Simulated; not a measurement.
Reaction (ligand exchange at a B–N bond): `C=NB(F)F` + HCl → `FB(F)Cl` + `C=N`

Program: an electronic-structure code. Geometries: PBE0-D4/def2-TZVP. ΔE: electronic, gas phase. CCSD(T)/CBS is the MP2 limit (def2-TZVPP, def2-QZVPP) plus CCSD(T) − MP2 in def2-TZVPP, frozen cores. This one scheme is used for every species. DFT in def2-TZVPP. B3LYP here is the variant with VWN-RPA as its local correlation; programs differ in this. HSE06 is defined as in plane-wave codes. One conformer a species, not always the lowest.

```json
{"level": "LDA (SPW92)", "ΔE (kJ/mol)": "-0.5", "difference from CCSD(T)/CBS": "11.3"}
{"level": "r2SCAN-D4", "ΔE (kJ/mol)": "-10.4", "difference from CCSD(T)/CBS": "1.4"}
{"level": "PBE0-D4", "ΔE (kJ/mol)": "-9.2", "difference from CCSD(T)/CBS": "2.6"}
{"level": "B3LYP-D4", "ΔE (kJ/mol)": "-4.6", "difference from CCSD(T)/CBS": "7.2"}
{"level": "r2SCANh-D4", "ΔE (kJ/mol)": "-10.2", "difference from CCSD(T)/CBS": "1.6"}
{"level": "BHLYP-D4", "ΔE (kJ/mol)": "-5.2", "difference from CCSD(T)/CBS": "6.6"}
{"level": "revPBE", "ΔE (kJ/mol)": "-12.6", "difference from CCSD(T)/CBS": "-0.8"}
{"level": "r2SCAN", "ΔE (kJ/mol)": "-10.7", "difference from CCSD(T)/CBS": "1.1"}
{"level": "HSE06", "ΔE (kJ/mol)": "-10.0", "difference from CCSD(T)/CBS": "1.8"}
{"level": "CAM-B3LYP", "ΔE (kJ/mol)": "-4.6", "difference from CCSD(T)/CBS": "7.2"}
{"level": "MP2/def2-SVP", "ΔE (kJ/mol)": "-15.2", "difference from CCSD(T)/CBS": "-3.4"}
{"level": "CCSD(T)/def2-SVP", "ΔE (kJ/mol)": "-14.5", "difference from CCSD(T)/CBS": "-2.7"}
{"level": "CCSD/def2-TZVPP", "ΔE (kJ/mol)": "-11.8", "difference from CCSD(T)/CBS": "0.0"}
{"level": "CCSD(T)/def2-TZVPP", "ΔE (kJ/mol)": "-13.3", "difference from CCSD(T)/CBS": "-1.5"}
{"level": "HF/def2-QZVPP", "ΔE (kJ/mol)": "-8.6", "difference from CCSD(T)/CBS": "3.2"}
{"level": "MP2/CBS(def2)", "ΔE (kJ/mol)": "-13.2", "difference from CCSD(T)/CBS": "-1.4"}
{"level": "CCSD(T)/CBS", "ΔE (kJ/mol)": "-11.8", "difference from CCSD(T)/CBS": "0"}
```

Question: What do rigid-rotor, harmonic-oscillator terms from PBE0-D4/def2-TZVP frequencies (298.15 K, 1 bar) make of the CCSD(T)/CBS value? (Estimate.)

Answer: Computed: ΔZPE = +8.8 kJ/mol, ΔH = -5.1 kJ/mol, ΔS = 11 J/(mol·K), ΔG = -8.4 kJ/mol.

Largest T1 diagnostic among the species: 0.013.

Leaving LDA and LC-ωPBE aside and taking each functional with its dispersion term where it has one, the values, not all of them listed here, spread over 9.5 kJ/mol, from B97M-V to CAM-B3LYP-D4. LDA lies +9.4 kJ/mol from PBE without D4. In def2-TZVPP, CCSD(T) changes the Hartree–Fock value by −4.4 kJ/mol (the triples alone add −1.5 kJ/mol) and MP2 changes it by −5.8 kJ/mol.

CCSD(T)/CBS has its own doubt, a few kJ/mol and more with outer-core shells, so smaller differences from it don't rank the levels.

Wall-clock times of runs on species here (2 to 7 atoms): CCSD(T)/def2-SVP single point (4 runs), 0.1 to 3.1 s each; B3LYP-D4/def2-TZVPP single point (4 runs), 0.25 to 2.7 s each; LC-wPBE/def2-TZVPP single point, 2 s; B97M-V/def2-TZVPP single point (4 runs), 0.7 to 8 s each; PBE0-D4/def2-TZVP relaxation (4 runs), 0.65 to 28 s each; PBE0-D4/def2-TZVP vibrational analysis (4 runs), 1.5 to 74 s each. They ran on 2 threads of Arm Neoverse V2 (where recorded). Some hosts were shared, so the times are rough. The program was a development build.
